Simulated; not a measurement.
`C#[C][Hf]([F])([F])[F]` + HCl → `[F][Hf]([F])([F])[Cl]` + acetylene at 600 K and 1 bar (ligand exchange at the Hf–C bond).

Isolated molecules relaxed with PBE0-D4/def2-TZVP; ΔE leaves out vibrations. CCSD(T)/CBS is the MP2 limit (def2-TZVPP, def2-QZVPP) plus CCSD(T) − MP2 in def2-TZVPP, frozen cores. This one scheme is used for every species. def2 core potentials past Kr. For Hf outer-core shells are correlated without core-valence functions, which leaves a few kJ/mol of doubt a bond.

| species | CCSD(T)/CBS energy (Eh) | H − E (kJ/mol) | S (J/(mol·K)) |
| --- | --- | --- | --- |
| `C#[C][Hf]([F])([F])[F]` | -424.18412 | 124.7 | 462.3 |
| HCl | -460.38127 | 35.4 | 207.2 |
| `[F][Hf]([F])([F])[Cl]` | -807.38599 | 68.5 | 419.9 |
| `C#C` | -77.22717 | 96.2 | 235.4 |

H − E and S are ideal-gas, rigid-rotor, harmonic terms from PBE0-D4/def2-TZVP. 1 Eh = 2625.50 kJ/mol, R = 8.31446 J/(mol·K).

Question: By hand: ΔE, ΔH, ΔS and ΔG.

Answer: ΔE = (-807.38599) + (-77.22717) − (-424.18412) − (-460.38127) = -0.04777 Eh = -125.4 kJ/mol. Δ(H − E) = 68.5 + 96.2 − 124.7 − 35.4 = 4.6, so ΔH = -120.8 kJ/mol. ΔS = 419.9 + 235.4 − 462.3 − 207.2 = -14.2 J/(mol·K). ΔG = -120.8 − 600 × (-14.2)/1000 = -112.3 kJ/mol.

Question: By hand: the equilibrium constant, and the temperature at which ΔG would vanish if ΔH and ΔS stayed fixed.

Answer: log₁₀ K = −ΔG/(RT ln 10) = 9.8. ΔG = 0 at ΔH/ΔS = 8507 K, far beyond where these terms or the molecules hold.

The number of gas molecules stays the same, so ΔS is small and ΔH decides. A doubt of 5 kJ/mol in ΔE shifts log₁₀ K by 0.4 here. These are equilibria of isolated gas molecules and say nothing of rates. Largest T1 diagnostic: 0.016 (customary marks: 0.02 for closed shells, 0.045 for open ones).

Wall times of runs on species here (2 to 7 atoms): PBE0-D4/def2-TZVPP single point (4 runs), 0.2 to 2.7 s each on 2 to 4 threads; CCSD(T)/def2-QZVPP single point (2 runs), 0.95 to 10 s each on 2 threads; MP2/def2-QZVPP single point (2 runs), 5.5 to 13 s each on 4 threads; CCSD(T)/def2-TZVPP single point (4 runs), 0.25 s to 3.8 min each on 2 to 4 threads. They ran on Arm Neoverse V1 or Arm Neoverse V2 (where recorded). Some hosts were shared with other jobs. The program was a development build.
